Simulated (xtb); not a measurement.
Species: 1,12-(ethynyl)2-para-carborane (charge 0, multiplicity 1).

These are GFN2-xTB in xtb values and carry that method's errors.

```
xtb start.xyz --ohess tight --gfn 2 --chrg 0 --uhf 0 --iterations 400

# start.xyz
28

C     -0.744200     1.193100     0.672600
B      0.535800     1.544900    -0.417700
B     -0.537100    -1.545400     0.418100
B      1.018400    -0.902600     0.999100
B     -1.018300     0.901800    -0.999500
B      0.855400     0.843200     1.186400
B     -0.500200    -0.233800     1.595900
C      0.745000    -1.193600    -0.670500
B     -0.857300    -0.844200    -1.184800
B      0.500400     0.232200    -1.594700
B      1.659200     0.195700    -0.244100
B     -1.659300    -0.196800     0.246000
C     -1.422600     2.281700     1.284000
C     -1.987600     3.200900     1.808300
H     -2.497600     4.001000     2.254200
H      0.811500     2.667100    -0.624100
H     -0.811900    -2.667900     0.625400
H      1.752700    -1.607200     1.584500
H     -1.753400     1.606300    -1.583600
H      1.340200     1.508600     2.023500
H     -0.898000    -0.269200     2.699900
C      1.422100    -2.283600    -1.281000
C      1.992300    -3.191300    -1.819500
H      2.496800    -3.998400    -2.259400
H     -1.341000    -1.509600    -2.022200
H      0.898700     0.266900    -2.698200
H      2.811200     0.207700    -0.469500
H     -2.811300    -0.207400     0.471000
```

Output:

```
[...]
                             3 B    0.543     7 B    0.434     5 B    0.434
    13   6 C    3.981 --    14 C    2.832     1 C    1.106
    14   6 C    3.970 --    13 C    2.832    15 H    0.973
    15   1 H    0.995 --    14 C    0.973
    16   1 H    0.989 --     2 B    0.972
    17   1 H    0.989 --     3 B    0.972
    18   1 H    0.989 --     4 B    0.972
    19   1 H    0.989 --     5 B    0.972
    20   1 H    0.989 --     6 B    0.972
    21   1 H    0.989 --     7 B    0.972
    22   6 C    3.981 --    23 C    2.832     8 C    1.106
    23   6 C    3.970 --    22 C    2.832    24 H    0.973
    24   1 H    0.995 --    23 C    0.973
    25   1 H    0.989 --     9 B    0.972
    26   1 H    0.989 --    10 B    0.972
    27   1 H    0.989 --    11 B    0.972
    28   1 H    0.989 --    12 B    0.972
 ---------------------------------------------------------------------------

Topologies differ in total number of bonds
Writing topology from bond orders to xtbtopo.mol

molecular dipole:
                 x           y           z       tot (Debye)
 q only:       -0.000      -0.000       0.000
   full:       -0.000      -0.000      -0.000       0.001
molecular quadrupole (traceless):
                xx          xy          yy          xz          yz          zz
 q only:        0.693       2.420      -1.669       1.363      -2.182       0.976
  q+dip:       -1.910      -6.588       4.553      -3.721       5.970      -2.643
   full:       -1.064      -3.660       2.534      -2.067       3.319      -1.470

           -------------------------------------------------
          |                Geometry Summary                 |
           -------------------------------------------------

      molecular mass/u    :      192.2699849
   center of mass at/Å    :       -0.0000153      -0.0000118       0.0000208
  moments of inertia/u·Å² :        0.3108465E+03   0.9813259E+03   0.9813271E+03
rotational constants/cm⁻¹ :        0.5423137E-01   0.1717842E-01   0.1717840E-01

 * 46 selected distances

     #   Z          #   Z                                           value/Å
     1   6 C        2   5 B                                       1.7181606
     3   5 B        4   5 B                                       1.7799133
     1   6 C        5   5 B                                       1.7180320
     2   5 B        5   5 B                                       1.7801724 (max)
     1   6 C        6   5 B                                       1.7182606
     2   5 B        6   5 B                                       1.7800468
     4   5 B        6   5 B                                       1.7624183
     1   6 C        7   5 B                                       1.7181208
     3   5 B        7   5 B                                       1.7624585
     4   5 B        7   5 B                                       1.7624466
     6   5 B        7   5 B                                       1.7800695
     3   5 B        8   6 C                                       1.7180655
     4   5 B        8   6 C                                       1.7181697
     3   5 B        9   5 B                                       1.7801029
     5   5 B        9   5 B                                       1.7625525
     8   6 C        9   5 B                                       1.7180521
     2   5 B       10   5 B                                       1.7623451
     5   5 B       10   5 B                                       1.7624670
     8   6 C       10   5 B                                       1.7182501
     9   5 B       10   5 B                                       1.7800708
     2   5 B       11   5 B                                       1.7624508
     4   5 B       11   5 B                                       1.7801177
     6   5 B       11   5 B                                       1.7623554
     8   6 C       11   5 B                                       1.7181283
    10   5 B       11   5 B                                       1.7801095
     1   6 C       12   5 B                                       1.7181669
     3   5 B       12   5 B                                       1.7626131
     5   5 B       12   5 B                                       1.7800307
     7   5 B       12   5 B                                       1.7800334
     9   5 B       12   5 B                                       1.7625047
     1   6 C       13   6 C                                       1.4210276
    13   6 C       14   6 C                                       1.1995742
    14   6 C       15   1 H                                       1.0484014 (min)
     2   5 B       16   1 H                                       1.1740568
     3   5 B       17   1 H                                       1.1740726
     4   5 B       18   1 H                                       1.1740710
     5   5 B       19   1 H                                       1.1740617
     6   5 B       20   1 H                                       1.1740608
     7   5 B       21   1 H                                       1.1740713
     8   6 C       22   6 C                                       1.4210261
    22   6 C       23   6 C                                       1.1995777
    23   6 C       24   1 H                                       1.0484257
     9   5 B       25   1 H                                       1.1740624
    10   5 B       26   1 H                                       1.1740566
    11   5 B       27   1 H                                       1.1740575
    12   5 B       28   1 H                                       1.1740604

 * 5 distinct bonds (by element types)

   Z      Z             #   av. dist./Å        max./Å        min./Å
   1 H    5 B          10     1.1740631     1.1740726     1.1740566
   5 B    5 B          20     1.7712639     1.7801724     1.7623451
   1 H    6 C           2     1.0484135     1.0484257     1.0484014
   5 B    6 C          10     1.7181407     1.7182606     1.7180320
   6 C    6 C           4     1.3103014     1.4210276     1.1995742

           -------------------------------------------------
          |               Frequency Printout                |
           -------------------------------------------------
 projected vibrational frequencies (cm⁻¹)
eigval :       -0.00    -0.00    -0.00    -0.00     0.00     0.00
eigval :       96.99    97.02   143.01   143.04   321.70   343.97
eigval :      343.97   372.69   372.76   403.70   403.72   409.72
eigval :      435.94   436.05   468.53   481.77   481.96   495.05
eigval :      495.06   531.91   531.99   590.67   590.69   639.82
eigval :      639.91   641.77   641.81   663.50   663.90   663.92
eigval :      692.82   692.85   703.15   703.19   726.97   748.90
eigval :      759.74   759.78   766.77   766.78   828.23   828.26
eigval :      834.49   834.53   867.33   867.39   884.83   903.90
eigval :      903.92   904.97   905.09   929.18   930.57   930.65
eigval :      945.89   945.94   962.80   962.80   973.92   973.95
eigval :      993.72   993.94  1171.67  1176.32  2267.02  2267.23
eigval :     2610.39  2610.42  2614.45  2614.49  2615.05  2615.14
eigval :     2617.63  2623.25  2623.58  2633.28  3401.28  3401.54
 reduced masses (amu)
   1:  9.38   2: 10.53   3: 10.58   4: 10.47   5: 10.58   6: 10.42   7: 10.31   8: 10.31
   9:  9.75  10:  9.75  11: 11.50  12: 11.49  13: 11.49  14:  9.55  15:  9.55  16: 11.11
  17: 11.11  18:  9.60  19: 10.18  20: 10.18  21: 10.47  22: 10.45  23: 10.45  24: 10.03
  25: 10.03  26:  9.46  27:  9.46  28:  7.74  29:  7.74  30: 10.00  31: 10.00  32:  4.08
  33:  4.08  34: 10.37  35:  4.81  36:  4.71  37: 10.48  38: 10.48  39:  8.34  40:  8.34
Molecule has the following symmetry elements: (i) (C5) 5*(C2) (S10) 5*(sigma)
It seems to be the D5d point group
  41:  8.11  42:  8.01  43:  6.89  44:  6.89  45:  8.10  46:  8.10  47: 10.18  48: 10.18
  49:  1.24  50:  1.24  51:  4.03  52:  4.03  53:  3.87  54:  3.07  55:  3.07  56:  2.22
  57:  2.21  58:  2.22  59:  3.10  60:  3.10  61:  2.40  62:  2.40  63:  3.11  64:  3.11
  65:  2.99  66:  4.91  67:  5.45  68:  5.45  69: 11.38  70: 11.16  71: 11.07  72: 11.08
  73:  1.78  74:  1.78  75:  1.79  76:  1.79  77:  1.79  78:  1.79  79:  1.80  80:  1.84
  81:  1.84  82:  1.86  83:  2.50  84:  2.50
 IR intensities (km·mol⁻¹)
   1:  0.00   2:  0.01   3:  0.01   4:  0.03   5:  0.00   6:  0.01   7:  0.03   8:  0.05
   9:  0.00  10:  0.00  11:  0.00  12:  0.09  13:  0.09  14:  0.03  15:  0.01  16:  0.00
  17:  0.00  18:  0.00  19:  0.00  20:  0.00  21:  1.15  22:  0.00  23:  0.00  24:  2.88
  25:  2.97  26:  0.00  27:  0.00  28:  0.00  29:  0.00  30:  0.01  31:  0.08  32: 27.07
  33: 27.18  34:  0.00  35:  0.00  36:  0.00  37:  0.02  38:  0.01  39: 23.86  40: 23.00
  41: 18.97  42:  0.00  43:  0.00  44:  0.00  45:  6.81  46:  6.28  47:  0.00  48:  0.00
  49:  0.04  50:  0.03  51:  0.00  52:  0.00  53:  0.00  54:  0.00  55:  0.00  56:  0.23
  57:  0.73  58:  0.05  59:  0.00  60:  0.00  61:  0.01  62:  0.04  63:  0.00  64:  0.00
  65:  0.01  66:202.34  67: 86.39  68: 83.58  69:  0.00  70:126.31  71:  0.28  72: 73.41
  73:  0.19  74:  0.91  75:  0.01  76:  0.01  77:  0.10  78:  0.01  79:332.41  80:566.43
  81:555.36  82:  0.01  83:  4.30  84:  4.49
 Raman intensities (Ä⁴*amu⁻¹)
   1:  0.00   2:  0.00   3:  0.00   4:  0.00   5:  0.00   6:  0.00   7:  0.00   8:  0.00
   9:  0.00  10:  0.00  11:  0.00  12:  0.00  13:  0.00  14:  0.00  15:  0.00  16:  0.00
  17:  0.00  18:  0.00  19:  0.00  20:  0.00  21:  0.00  22:  0.00  23:  0.00  24:  0.00
  25:  0.00  26:  0.00  27:  0.00  28:  0.00  29:  0.00  30:  0.00  31:  0.00  32:  0.00
  33:  0.00  34:  0.00  35:  0.00  36:  0.00  37:  0.00  38:  0.00  39:  0.00  40:  0.00
  41:  0.00  42:  0.00  43:  0.00  44:  0.00  45:  0.00  46:  0.00  47:  0.00  48:  0.00
  49:  0.00  50:  0.00  51:  0.00  52:  0.00  53:  0.00  54:  0.00  55:  0.00  56:  0.00
  57:  0.00  58:  0.00  59:  0.00  60:  0.00  61:  0.00  62:  0.00  63:  0.00  64:  0.00
  65:  0.00  66:  0.00  67:  0.00  68:  0.00  69:  0.00  70:  0.00  71:  0.00  72:  0.00
  73:  0.00  74:  0.00  75:  0.00  76:  0.00  77:  0.00  78:  0.00  79:  0.00  80:  0.00
  81:  0.00  82:  0.00  83:  0.00  84:  0.00
 output can be read by thermo (or use thermo option).
 writing <g98.out> molden fake output.
 recommended (thermochemical) frequency scaling factor: 1.0
           -------------------------------------------------
          |             Thermodynamic Functions             |
           -------------------------------------------------

d5d symmetry found (for desy threshold:  0.10E+00) used in thermo

          ...................................................
          :                      SETUP                      :
          :.................................................:
          :  # frequencies                          78      :
          :  # imaginary freq.                       0      :
          :  linear?                             false      :
          :  only rotor calc.                    false      :
          :  symmetry                              d5d      :
          :  rotational number                      10      :
          :  scaling factor                  1.0000000      :
          :  rotor cutoff                   50.0000000 cm⁻¹ :
          :  imag. cutoff                  -20.0000000 cm⁻¹ :
          :.................................................:

    mode    ω/cm⁻¹     T·S(HO)/kcal·mol⁻¹    T·S(FR)/kcal·mol⁻¹   T·S(vib)
   ------------------------------------------------------------------------
       1     96.99    -1.04769 ( 93.40%)    -0.86021 (  6.60%)    -1.03532
       2     97.02    -1.04751 ( 93.41%)    -0.86011 (  6.59%)    -1.03516
       3    143.01    -0.82383 ( 98.53%)    -0.74518 (  1.47%)    -0.82268
       4    143.04    -0.82373 ( 98.53%)    -0.74513 (  1.47%)    -0.82258
   ------------------------------------------------------------------------

   temp. (K)  partition function   enthalpy   heat capacity  entropy
                                   cal/mol     cal/K/mol   cal/K/mol   J/K/mol
 298.15  VIB   881.                 6969.922     58.800     36.764
         ROT  0.132E+06              888.752      2.981     26.414
         INT  0.116E+09             7858.674     61.781     63.178
         TR   0.258E+28             1481.254      4.968     41.648
         TOT                        9339.9284    66.7488   104.8262   438.5930

       T/K    H(0)-H(T)+PV         H(T)/Eh          T*S/Eh         G(T)/Eh
   ------------------------------------------------------------------------
    298.15    0.148841E-01    0.199043E+00    0.498063E-01    0.149237E+00
   ------------------------------------------------------------------------

         :::::::::::::::::::::::::::::::::::::::::::::::::::::
         ::                  THERMODYNAMIC                  ::
         :::::::::::::::::::::::::::::::::::::::::::::::::::::
         :: total free energy         -31.061117868393 Eh   ::
         ::.................................................::
         :: total energy              -31.210354951102 Eh   ::
         :: zero point energy           0.184159285286 Eh   ::
         :: G(RRHO) w/o ZPVE           -0.034922202577 Eh   ::
         :: G(RRHO) contrib.            0.149237082709 Eh   ::
         :::::::::::::::::::::::::::::::::::::::::::::::::::::

optimized geometry written to: xtbopt.xyz

           -------------------------------------------------
          | TOTAL ENERGY              -31.210354951102 Eh   |
          | TOTAL ENTHALPY            -31.011311542550 Eh   |
          | TOTAL FREE ENERGY         -31.061117868393 Eh   |
          | GRADIENT NORM               0.000137465259 Eh/α |
          | HOMO-LUMO GAP               5.090097549334 eV   |
           -------------------------------------------------

------------------------------------------------------------------------
```

Cost: very roughly 9 core-seconds.
